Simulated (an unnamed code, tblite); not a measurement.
Species of one formula, C4H6MnN2O8⁻ (quintet), each relaxed with PBE-D4/def2-SVP in the unnamed code.

The xTB rows come from tblite. Correlated methods freeze 19 core orbitals; core or outer-core shells of Mn are correlated, in sets that lack core-valence functions. Single mean-field runs in def2-TZVP are fitted with def2-universal-jkfit.

Run but left out: HF/STO-3G (A: ⟨S²⟩ 6.40, where a pure state has 6.00).

Other spin states weren't relaxed.

A: trans-[Mn(NH3)2(ox)2]- (C4H6MnN2O8⁻)

B: cis-[Mn(NH3)2(ox)2]- (C₄H₆MnN₂O₈⁻)

Question: Estimate which lies lowest at each level, and how far above it the others are (eV).

Answer: 
| level | A | B |
| --- | --- | --- |
| GFN1-xTB | 0.00 | 0.18 |
| GFN2-xTB | 0.00 | 0.18 |
| HF/def2-TZVP | 0.00 | 0.48 |
| PBE-D4/def2-SVP | 0.00 | 0.31 |
| PBE-D4/def2-TZVP | 0.00 | 0.35 |
| r2SCAN-D4/def2-TZVP | 0.00 | 0.38 |
| PBE0-D4/def2-SVP | 0.00 | 0.35 |
| PBE0-D4/def2-TZVP | 0.00 | 0.41 |
| PBE-QIDH/def2-TZVP | 0.00 | 0.43 |
| RPA@PBE/def2-TZVP | 0.00 | 0.42 |
| MP2/def2-TZVP | 0.00 | 0.46 |
Point groups (tolerance 0.1 Å): A not assigned, B not assigned. A and B have the same bonds, so they are conformers or stereoisomers.

The unnamed code was a development build.
